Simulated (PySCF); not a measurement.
Relativistic effects on the NMR shieldings of (MeMg-mu-Br)2

Bonds: Mg1-C2 2.091 Å, Mg1-Br3 2.583 Å, Mg1-Br6 2.581 Å, Br3-Mg4 2.617 Å, Mg4-C5 2.081 Å, Mg4-Br6 2.617 Å. C2 carries H7, H8, H9; C5 carries H10, H11, H12.

[PySCF 2.14 with density-fitted X2C routines: GIAO shieldings; PBE0/pcSseg-1 (x2c-TZVPall-2c with s functions decontracted on Br), no solvent, Gaussian nuclear model, GFN2-xTB geometry] The geometry comes from tight binding, so the shape of the complex may be an artefact.

Equivalent atoms are averaged.

Isotropic shieldings, scalar-relativistic X2C:
```tsv
atoms	σ (ppm)
Br3/Br6	2634
C2/C5	198.2
H7/H8/H9/H10/H11/H12	32.17
```

(1) What does spin–orbit coupling add to each value?

(2) How much does spin–orbit coupling lower the total energy, and what happens to the HOMO–LUMO gap?

Answers

(1) 
```
               atoms  place against the nearest atom past Zn  spin change  σ, full (ppm)
             Br3/Br6                                  itself         +282           2915
               C2/C5                            2 bonds away         -2.1          196.1
H7/H8/H9/H10/H11/H12                            3 bonds away         0.00          32.17
```

Spin change: spin–orbit X2C less spin-free X2C; at a heavy nucleus it also holds the spin-dependent field terms, which shield all compounds of the element alike (a few ppm at F already). Among H and C the largest spin change is at C2/C5 (2 bonds away): deshielded by 2.1 ppm, so its chemical shift rises against a spin-free estimate.

(2) With screened-nuclear spin–orbit coupling the energy falls by 4.1 eV, nearly all of it in the cores of the heavy atoms; the gap goes from 5.11 to 5.10 eV.

Of two timed runs behind this (inputs of 12 atoms), the shorter needed 2.7 min of wall time and the longer 8.8 min, on one thread of AMD EPYC. The hosts were shared with other jobs.
